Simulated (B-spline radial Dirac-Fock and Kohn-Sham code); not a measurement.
# Core-level shifts of americium with charge state

Method: relaxed Dirac-Fock hole states (ΔSCF) with Breit and QED corrections and a finite nucleus. Computed with a B-spline atomic structure program. Each ion is free and in its tabulated ground configuration. The model has no electron correlation.

Reference: Am⁷⁹⁺, [Ne] 3s2 3p4, with K 132482.5 eV. Shifts from it, in eV (a dash: the subshell is empty, belongs to an open shell averaged over j, or its hole state is left out as unreliable):

| ion | configuration | K |
| --- | --- | --- |
| Am⁸⁰⁺ | [Ne] 3s2 3p3 | +283.9 |
| Am⁸¹⁺ | [Ne] 3s2 3p2 | +570.1 |
| Am⁸²⁺ | [Ne] 3s2 3p1 | +858.6 |
| Am⁸³⁺ | [Ne] 3s2 | +1149.4 |
| Am⁸⁴⁺ | [Ne] 3s1 | – |
| Am⁸⁵⁺ | [He] 2s2 2p6 | +1726.6 |
| Am⁸⁶⁺ | [He] 2s2 2p5 | +2411.1 |
| Am⁸⁷⁺ | [He] 2s2 2p4 | ? |
| Am⁸⁸⁺ | [He] 2s2 2p3 | +3798.6 |
| Am⁸⁹⁺ | [He] 2s2 2p2 | +4501.6 |
| Am⁹⁰⁺ | [He] 2s2 2p1 | +5210.9 |
| Am⁹¹⁺ | [He] 2s2 | +5926.4 |
| Am⁹³⁺ | 1s2 | +7278.2 |
| Am⁹⁴⁺ | 1s1 | +9669.5 |

Task: Give the missing shifts for Am⁸⁷⁺.

Result: K +3101.7 (eV).
